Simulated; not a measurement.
Reactions of `[CH3][Al]([SiH3])[O][SiH3]`.

Computed with an electronic-structure code on PBE0-D4/def2-TZVP structures; ΔE is electronic, products minus reactants. CBS: MP2 limit from def2 TZ/QZ plus the TZ coupled-cluster correction, frozen cores. This one scheme is used for every species. Elements past krypton have def2 core potentials. For As, Cd outer-core shells are correlated without core-valence functions, which leaves a few kJ/mol of doubt a bond. Scalar relativity is left out up to krypton. Each species was taken in one conformer, which may not be the lowest.

(1) Order these by ΔE at CCSD(T)/CBS, lowest first. (Estimate.)
A. `[CH3][Al]([SiH3])[O][SiH3]` + CH₃NH₂ → `CN[SiH3]` + `[CH3][AlH][O][SiH3]`
B. `[CH3][Al]([SiH3])[O][SiH3]` + `[AsH3]` → `[SiH3][AsH2]` + `[CH3][Al]([OH])[SiH3]`
C. `[CH3][Al]([SiH3])[O][SiH3]` + `C=C` → `C=[CH][Al]([CH3])[SiH3]` + `O[SiH3]`
D. `[CH3][Al]([SiH3])[O][SiH3]` + `C[O][AlH][SH]` → `C[O][AlH][S][SiH3]` + `[CH3][AlH][O][SiH3]`
E. `[CH3][Al]([SiH3])[O][SiH3]` + `CNP` → `C[NH][Al]([CH3])[SiH3]` + `[SiH3]OP`
F. `[CH3][Al]([SiH3])[O][SiH3]` + `C[SiH2][AlH][F]` → `C[SiH2][Al]([F])[SiH3]` + `[CH3][Al]([OH])[SiH3]`
G. `[CH3][Al]([SiH3])[O][SiH3]` + `OC(O)(O)O` → `OC(O)(O)O[SiH3]` + `[CH3][Al]([OH])[SiH3]`
H. `[CH3][Al]([SiH3])[O][SiH3]` + `[OH][Cd][F]` → `[F][Cd][O][SiH3]` + `[CH3][AlH][O][SiH3]`

Largest T1 diagnostic: 0.017, for `[OH][Cd][F]`.

## Answers

(1) H (-95.7 kJ/mol), D (-53.3 kJ/mol), A (-36.1 kJ/mol), G (+27.6 kJ/mol), E (+57.8 kJ/mol), B (+77.9 kJ/mol), F (+100.2 kJ/mol), C (+159.7 kJ/mol).

Wall times of runs on species here (4 to 15 atoms): PBE0-D4/def2-TZVP relaxation (21 runs), 1.4 s to 3.7 min each; PBE0-D4/def2-TZVP vibrational analysis (16 runs), 4.7 s to 3.6 min each. They ran on 2 to 4 threads of various AMD EPYC, Arm Neoverse and Intel Xeon processors (where recorded). Some hosts were shared, and the program was a development build.
